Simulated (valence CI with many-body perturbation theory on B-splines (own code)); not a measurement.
**Level structure of Mt CV**

Method: configuration interaction combined with many-body perturbation theory (CI+MBPT): three valence electrons over a frozen Dirac-Fock core [He], a basis of 11 s, 11 p, 10 d, 8 f, 5 g, 2 h functions for each j, with the one-electron correlation potential Σ1, the two-electron term Σ2, the three-electron term Σ3, Breit, model QED; selected CI, second order for the rest, scaled by the run's own slope (own B-spline code, finite nucleus).

The last digits are not significant, and no measured levels were compared; by estimate large intervals hold to a few tenths of a per cent, small ones and those within an open d or f shell to about a per cent.

Levels 181 to 197 of 197, with energies above the lowest level, (2s^2 2p1/2) J=1/2. "Leading %" is the weight of the configuration and term that name the level; weights of strongly mixed levels are sums over their largest components and can fall short. In the jj column 3d3/2^4 stands for four electrons in 3d with j = 3/2. Lifetimes count E1, E2, E3, M1 and M2 decay at the calculated energies, and are blank where another channel may lead or the interval is too uncertain; long ones can be off by a factor of two.

| No. | Configuration | Term | J | E (Ry) | Leading % | Leading jj | g | Lifetime |
| --- | --- | --- | --- | --- | --- | --- | --- | --- |
| 181 | 2s.2p.5g | 2H° | 9/2 | 3206.0 | 43 | 2s 2p1/2 5g7/2 (100 %) | 0.950 | 1.82 fs |
| 182 | 2s.2p.5f | 2F | 7/2 | 3206.0 | 31 | 2s 2p1/2 5f7/2 (100 %) | 1.131 | 1.06 fs |
| 183 | 2s.2p.5g | 4H° | 7/2 | 3206.0 | 32 | 2s 2p1/2 5g7/2 (100 %) | 0.898 | 1.82 fs |
| 184 | 2s.2p.5g | 2F° | 5/2 | 3206.0 | 44 | 2s 2p1/2 5g7/2 (100 %) | 0.782 | 1.82 fs |
| 185 | 2s.2p.5f | 2D | 5/2 | 3206.0 | 42 | 2s 2p1/2 5f7/2 (100 %) | 1.109 | 1.06 fs |
| 186 | 2s.2p.5g | 2H° | 11/2 | 3208.6 | 44 | 2s 2p1/2 5g9/2 (100 %) | 1.119 | 1.88 fs |
| 187 | 2s.2p.5g | 4F° | 9/2 | 3208.6 | 32 | 2s 2p1/2 5g9/2 (100 %) | 1.104 | 1.88 fs |
| 188 | 2s.2p.5g | 2F° | 7/2 | 3208.6 | 42 | 2s 2p1/2 5g9/2 (100 %) | 1.075 | 1.88 fs |
| 189 | 2p2.5p | 2P° | 3/2 | 3228.1 | 37 | 2p1/2^2 5p3/2 (98 %) | 1.321 | 1.66 fs |
| 190 | 2p2.5d | 2D | 3/2 | 3228.9 | 44 | 2p1/2^2 5d3/2 (98 %) | 0.786 | 1.37 fs |
| 191 | 2p2.5d | 2D | 5/2 | 3239.1 | 38 | 2p1/2^2 5d5/2 (98 %) | 1.188 | 537 as |
| 192 | 2p2.5f | 2F° | 5/2 | 3239.3 | 43 | 2p1/2^2 5f5/2 (98 %) | 0.844 | 1.04 fs |
| 193 | 2p2.5f | 2F° | 7/2 | 3243.9 | 39 | 2p1/2^2 5f7/2 (98 %) | 1.131 | 1.08 fs |
| 194 | 2p2.5g | 2G | 7/2 | 3244.0 | 42 | 2p1/2^2 5g7/2 (98 %) | 0.877 | 1.82 fs |
| 195 | 2p2.5g | 2G | 9/2 | 3246.6 | 39 | 2p1/2^2 5g9/2 (98 %) | 1.099 | 1.88 fs |
| 196 | 2s2.6s | 2S | 1/2 | 3281.4 | 98 | 2s^2 6s (98 %) | 1.990 | 1.84 fs |
| 197 | 2s2.6p | 2P° | 1/2 | 3282.6 | 98 | 2s^2 6p1/2 (98 %) | 0.653 | 2.38 fs |

Timing: the run behind this took 42 s of wall time on one thread of AMD EPYC 9R45 (Zen 5). The host was shared with other jobs.
